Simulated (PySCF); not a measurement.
Predicted microwave data (PBE0-D3(BJ)/def2-SVP geometry optimisation, gas phase in PySCF 2.14.0) for one isomer of C4H5NOS:

```
Rotational constants : A = 5806, B = 1488, C = 1210 MHz
Dipole components    : |μa| = 1.45 D, |μb| = 0.38 D, |μc| = 0.71 D
Inertial defect      : -9.05 u·Å²
κ                    : -0.88
```

Question: Which structure is it? (One computed conformer of each.)
A. `[CH3:1][S:2][c:3]1[cH:4][cH:5][n:6][o:7]1` with C1–S2–C3–C4 180°
B. `[OH:1][CH2:2][c:3]1[cH:4][n:5][s:6][cH:7]1` with H–O1–C2–C3 60°, O1–C2–C3–C4 -157°

Answer: B. It is OCc1cnsc1, an asymmetric top, point group C1. The candidates at the same level (rigid rotor, commonest isotopes):

```csv
SMILES,A (MHz),B (MHz),C (MHz),μa (D),μb (D),μc (D),Δ (u·Å²),point group,rotor
OCc1cnsc1,5806,1488,1210,1.45,0.38,0.71,-9.05,C1,asymmetric top
CSc1ccno1,5913,1628,1287,1.40,1.17,0.00,-3.25,Cs,asymmetric top
```

`CSc1ccno1` has B 9 % too high. No structure here is proved a minimum.

Run times: of two timed runs behind this (PBE0-D3(BJ)/def2-SVP geometry optimisation; inputs of 12 atoms), the shorter took 58 s of wall time and the longer 61 s, on one thread (processor not recorded).
